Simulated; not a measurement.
The numbers below are computed, except where a source is named.
Db+, 104 electrons, occupied as [Rn] 5f14 6d2 7s2. Level of theory: Dirac Kohn-Sham, PBE, spin-unpolarised, spherical densities, finite nucleus; open shells are shared between the two j in proportion to 2j + 1; Fermi nuclear charge, rms radius 5.96 fm (estimated from 0.836 A^(1/3) + 0.57 fm) (a radial shooting solver on a logarithmic mesh with Libxc functionals).

Normalised radial functions P(r) = r R(r) (large component), r in bohr:

```
   r/bohr * 5f7/2 (the largest magnitude, 1.11, reaches the edge; | marks zero)
 0.001674                             *
 0.002288                             *
 0.003125                             *
 0.004269                             *
  0.00588                             *
 0.008032                             *
  0.01097                             *
  0.01499                             *
  0.02048                             *
   0.0282                             *
  0.03853                             |*
  0.05264                             | *
  0.07191                             |   *
  0.09904                             |       *
   0.1353                             |           *
   0.1848                             |              *
   0.2525                             |           *
    0.345                            *|
   0.4751            *                |
    0.649  *                          |
   0.8867   *                         |
    1.211           *                 |
    1.655                    *        |
    2.279                         *   |
    3.113                            *|
    4.253                             *
    5.811                             *
    7.939                             *
```

5f7/2: eigenvalue -30.367 eV, 1 radial node at r = 0.341 bohr, <r> = 0.914 bohr, 90 % of the charge inside 1.43 bohr.

Run time: the calculation behind this took 0.29 s (wall time) on one thread (processor not recorded).
